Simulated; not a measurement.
Species: the darmstadtium ion Ds5+. Configuration: [Rn] 5f14 6d(3/2: 4, 5/2: 0) 7s1 (not the ground configuration).

All-electron calculation, Dirac Kohn-Sham, BLYP, spin-unpolarised, spherical densities, finite nucleus; Fermi nuclear charge, rms radius 6.05 fm (estimated from 0.836 A^(1/3) + 0.57 fm). Program: a radial shooting solver on a logarithmic mesh with Libxc functionals.

Energy parts (hartree):
| part | energy |
|---|---|
| total | -45058.0138 |
| kinetic | 63028.2723 |
| electron-nucleus | -123350.4812 |
| Hartree | 15941.3090 |
| exchange-correlation | -677.1138 |

Orbitals (lengths in bohr, moments of r in powers of bohr; r(max) is where P^2 peaks):
| orbital | occ. | eigenvalue (hartree) | <r> | r(max) | small-component weight |
|---|---|---|---|---|---|
| 1s1/2 | 2 | -6698.205 | 0.01017 | 0.005544 | 1.96e-01 |
| 2s1/2 | 2 | -1350.386 | 0.04172 | 0.03588 | 4.83e-02 |
| 2p1/2 | 2 | -1315.252 | 0.03253 | 0.02367 | 4.89e-02 |
| 2p3/2 | 4 | -955.6094 | 0.04556 | 0.03533 | 3.74e-02 |
| 3s1/2 | 2 | -361.3233 | 0.1103 | 0.1030 | 1.69e-02 |
| 3p1/2 | 2 | -344.0633 | 0.1021 | 0.09383 | 1.70e-02 |
| 3p3/2 | 4 | -257.5002 | 0.1253 | 0.1165 | 1.36e-02 |
| 3d3/2 | 4 | -230.2435 | 0.1069 | 0.08816 | 1.35e-02 |
| 3d5/2 | 6 | -215.1045 | 0.1133 | 0.09374 | 1.28e-02 |
| 4s1/2 | 2 | -103.4941 | 0.2368 | 0.2282 | 6.56e-03 |
| 4p1/2 | 2 | -95.07309 | 0.2324 | 0.2225 | 6.49e-03 |
| 4p3/2 | 4 | -70.60511 | 0.2750 | 0.2640 | 5.17e-03 |
| 4d3/2 | 4 | -57.43014 | 0.2666 | 0.2501 | 4.94e-03 |
| 4d5/2 | 6 | -53.40002 | 0.2781 | 0.2609 | 4.67e-03 |
| 4f5/2 | 6 | -36.08544 | 0.2577 | 0.2138 | 4.31e-03 |
| 4f7/2 | 8 | -34.90919 | 0.2630 | 0.2184 | 4.20e-03 |
| 5s1/2 | 2 | -27.83457 | 0.4705 | 0.4560 | 2.45e-03 |
| 5p1/2 | 2 | -24.10926 | 0.4789 | 0.4607 | 2.35e-03 |
| 5p3/2 | 4 | -17.21327 | 0.5639 | 0.5396 | 1.81e-03 |
| 5d3/2 | 4 | -11.77106 | 0.5994 | 0.5596 | 1.57e-03 |
| 5d5/2 | 6 | -10.78414 | 0.6255 | 0.5823 | 1.47e-03 |
| 6s1/2 | 2 | -6.59949 | 0.9728 | 0.9131 | 7.04e-04 |
| 6p1/2 | 2 | -5.29294 | 1.041 | 0.9618 | 6.15e-04 |
| 5f5/2 | 6 | -4.43552 | 0.7412 | 0.6344 | 1.03e-03 |
| 5f7/2 | 8 | -4.23721 | 0.7590 | 0.6474 | 9.88e-04 |
| 6p3/2 | 4 | -3.89673 | 1.258 | 1.153 | 4.26e-04 |
| 6d3/2 | 4 | -2.36258 | 1.555 | 1.369 | 2.73e-04 |
| 6d5/2 | 0 | -2.23188 | 1.631 | 1.437 | 2.48e-04 |
| 7s1/2 | 1 | -2.11808 | 2.105 | 1.968 | 1.66e-04 |

The highest occupied level is 7s1/2 at -57.636 eV. The configuration is held as typed, so some empty levels lie below it. The density falls to 0.001 e/bohr^3 at r = 3.38 bohr.

Run time: the calculation behind this took 0.59 s (wall time) on one thread (processor not recorded).
